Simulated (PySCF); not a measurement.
**Spectroscopy problems**

How the numbers were obtained: shielding tensors at PBE0/pcSseg-1 (GIAO), structure optimised with GFN2-xTB, in PySCF 2.14 (relativity neglected, gas phase, one computed conformer, averaged over atoms made equivalent by symmetry, fast rotation or ring inversion).

δ = σ(ref) − σ, references computed at the same level: 1H, 13C vs TMS. Where no couplings were computed, multiplicities follow the n + 1 count of equivalent neighbours, and m marks all less simple cases (inequivalent or close neighbours, rings, F or P nearby). Shifts are as computed. Against solution values, carbons near 30 ppm lie about +3 ppm off and those near 130 ppm about +5 ppm; carbons on Cl a further +6 ppm. Of 1309 compounds with measured shifts, 239 miss one by over three times the rms of a fit or turn the order of signals round; such compounds aren't used in these exercises. Carbons bonded to Cl come out too deshielded. OH and NH positions are gas-phase values without hydrogen bonding to other molecules.

Question: C5H4O2Si. 1H NMR (600 MHz, computed): δ 9.57 (s, 1H), 5.13 (s, 2H), 1.36 (br s, 1H). 13C{1H} NMR (computed): δ 181.0 (CH), 105.8 (C), 95.4 (C), 88.8 (C), 76.8 (C). What is it?

Answer: `InChI=1S/C5H4O2Si/c6-4-2-1-3-5-8-7/h4,7H,8H2`. Rings plus π bonds: 5 (no ring in the answer). 5 carbon signals for 5 carbons: no two carbons are equivalent. Carbon types of the structure: 4 × C, 1 × CH, leaving 3 H on heteroatoms. δC 181.0: aldehyde carbonyl carbon; low-lying n→π* states of the double bond to the heteroatom give a large paramagnetic term (-245 ppm). δC 105.8, 95.4, 88.8, 76.8: alkyne carbon. δH 9.57: hydrogen on an aldehyde carbonyl carbon; deshielded by the polar, anisotropic C=O bond. δH 1.36: hydrogen on an oxygen bonded to Si; exchangeable, gas-phase position.

The data come from this structure; uniqueness wasn't tested.

Question: C5H7NO2Si. 1H NMR (600 MHz, computed): δ 7.37 (d, 1H), 7.00 (d, 1H), 5.64 (t, 1H), 5.01 (m, 2H), 4.46 (s, 2H). 13C{1H} NMR (computed): δ 186.2 (C), 162.7 (C), 148.1 (CH2), 117.8 (CH), 66.8 (CH2). Give a structure.

Answer: `C1C=C(N=C)[SiH2]C(=O)O1`. Rings plus π bonds: 4 (1 ring in the answer). 5 carbon signals for 5 carbons: no two carbons are equivalent. Carbon types of the structure: 2 × C, 1 × CH, 2 × CH2, leaving 2 H on heteroatoms. δC 162.7: fully substituted alkene carbon; the olefinic region. δC 148.1: C=N carbon. δC 117.8: alkene CH; as expected for a trigonal carbon in a double bond. δC 66.8: allylic sp3 CH2 bonded to O; deshielded by the electronegative neighbour.

The shifts were computed for this structure.

Question: C4H9ClSi2. 1H NMR (400 MHz, computed): δ 6.24 (t, 1H), 4.19 (m, 2H), 3.85 (m, 2H), 2.56 (m, 2H), 1.06 (m, 2H). 13C{1H} NMR (computed): δ 165.8 (C), 121.3 (CH), 38.5 (CH2), 9.3 (CH2). What is it?

Answer: SMILES ClC1=C[SiH2][SiH2]CC1. Rings plus π bonds: 2 (1 ring in the answer). 4 carbon signals for 4 carbons: no two carbons are equivalent. Carbon types of the structure: 1 × C, 1 × CH, 2 × CH2, leaving 4 H on heteroatoms. δC 165.8: fully substituted alkene carbon. δC 121.3: alkene CH; an sp2 carbon of a C=C bond. δC 9.3: sp3 CH2 bonded to Si; an electropositive neighbour leaves it electron-rich and shielded. δH 2.56: hydrogen on an allylic sp3 CH2; allylic position.

The data come from this structure; uniqueness wasn't tested.

Question: C6H12N2Si2. 1H NMR (400 MHz, computed): δ 5.35 (m, 1H), 5.21 (m, 1H), 5.04 (m, 1H), 2.61 (s, 6H), 1.40 (s, 1H), -0.09 (br s, 2H). 13C{1H} NMR (computed): δ 100.2 (C), 85.5 (C), 74.3 (CH), 74.2 (C), 42.3 (CH3). Give a structure.

Answer: SMILES [Si@@H](C#CC#C)([SiH2]N)N(C)C. Rings plus π bonds: 4 (no ring in the answer). 5 carbon signals for 6 carbons: some carbons are equivalent by symmetry or fast rotation. Carbon types of the structure: 3 × C, 1 × CH, 2 × CH3, leaving 5 H on heteroatoms. δC 100.2, 85.5, 74.2: alkyne carbon; the triple bond shields along its axis, which puts it between sp3 and sp2 carbons. δC 74.3: terminal alkyne carbon; the triple bond shields along its axis, which puts it between sp3 and sp2 carbons. δC 42.3: methyl carbon bonded to N; the inductive effect lowers its shielding. δH 2.61: hydrogen on a methyl carbon bonded to N; its carbon carries N, hence the downfield position.

The data come from this structure; uniqueness wasn't tested.

Time and hardware: 4 timed runs behind this (PBE0/pcSseg-1 NMR shielding; inputs of 12 to 22 atoms) needed 22 s to 2.1 min of wall time each, on one thread of various Arm Neoverse processors. The hosts were shared with other jobs, which can slow a run.
